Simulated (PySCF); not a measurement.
A side-by-side comparison of computed properties.

First species: C₆H₁₅PS.
Numbering: `[CH3:1][CH2:2][P:3]([CH2:4][CH3:5])[CH2:6][S:7][CH3:8]` (hydrogens: H9, H10, H11 on C1; H12, H13 on C2; H14, H15 on C4; H16, H17, H18 on C5; H19, H20 on C6; H21, H22, H23 on C8)

Second species: C₇H₁₃ClO.
Z-matrix (Å and degrees, GFN2-xTB geometry), rows numbered from 1:
```
C 
C   1  1.5237
C   2  1.5273  1  111.57
C   3  1.5374  2  112.13  1  -176.91
C   4  1.5378  3  111.26  2   174.63
C   5  1.5235  4  111.83  3  -174.87
C   4  1.4996  3  108.33  2   -66.46
O   7  1.1837  4  127.78  3   -60.59
Cl  7  1.7784  4  113.05  3   119.53
H   1  1.0880  2  110.62  3    59.42
H   1  1.0871  2  110.42  3   179.35
H   1  1.0876  2  110.56  3   -60.66
H   2  1.0924  1  109.40  3  -121.06
H   2  1.0920  1  109.36  3   121.25
H   3  1.0916  2  109.71  1    61.77
H   3  1.0919  2  109.38  1   -56.62
H   4  1.0924  3  109.54  2    53.50
H   5  1.0915  4  108.36  3   -53.94
H   5  1.0912  4  108.92  3    63.49
H   6  1.0879  5  110.65  4    58.21
H   6  1.0872  5  110.31  4   178.19
H   6  1.0874  5  110.72  4   -61.91
```

Levels: PBE0/pcSseg-1 for dipole moment, HOMO energy, LUMO energy and HOMO–LUMO gap; GFN2-xTB for rotational constant A and rotational constant C. Geometries: GFN2-xTB. Each structure is a single optimised conformer of the isolated species, non-relativistic unless stated. Electronic properties by PySCF.

The conformers computed, where there is a choice (atom-mapped SMILES and torsion angles):
- `[CH3:1][CH2:2][P:3]([CH2:4][CH3:5])[CH2:6][S:7][CH3:8]`: C1–C2–P3–C4 -70°, C2–P3–C4–C5 -47°, C2–P3–C6–S7 165°, P3–C6–S7–C8 64°
- `[CH3:1][CH2:2][CH2:3][C@@H:4]([CH2:5][CH3:6])[C:7](=[O:8])[Cl:9]`: C1–C2–C3–C4 -177°, C2–C3–C4–C5 175°, C3–C4–C5–C6 -175°, C3–C4–C7–O8 -61°

Values for the first species:

* Dipole moment: 1.24 D
* HOMO energy: -6.13 eV
* LUMO energy: 0.86 eV
* HOMO–LUMO gap: 6.99 eV
* Rotational constant A: 2.247 GHz
* Rotational constant C: 0.703 GHz

(1) Estimate the same properties for the second species, and the change in each.

## Answers

(1) 
```json
{"property": "dipole moment", "first": "1.24 D", "second": "3.02 D", "second less first": "+1.78 D"}
{"property": "HOMO energy", "first": "-6.13 eV", "second": "-8.40 eV", "second less first": "-2.27 eV"}
{"property": "LUMO energy", "first": "0.86 eV", "second": "-1.00 eV", "second less first": "-1.86 eV"}
{"property": "HOMO–LUMO gap", "first": "6.99 eV", "second": "7.40 eV", "second less first": "+0.41 eV"}
{"property": "rotational constant A", "first": "2.247 GHz", "second": "1.555 GHz", "second less first": "-0.692 GHz"}
{"property": "rotational constant C", "first": "0.703 GHz", "second": "0.690 GHz", "second less first": "-0.013 GHz"}
```

On the first: The dipole equals about 4.1 × 10⁻³⁰ C·m (1 D = 3.33564 × 10⁻³⁰ C·m).

On the second: The dipole matches unit charges of opposite sign 0.63 Å apart (1 e·Å = 4.8032 D).

Time and hardware: of two timed runs behind this (PBE0/pcSseg-1 NMR shielding; inputs of 22 to 23 atoms), the shorter took 55 s of wall time and the longer 61 s, on one thread of Intel Xeon Platinum 8488C (where recorded). Some hosts were shared with other jobs.
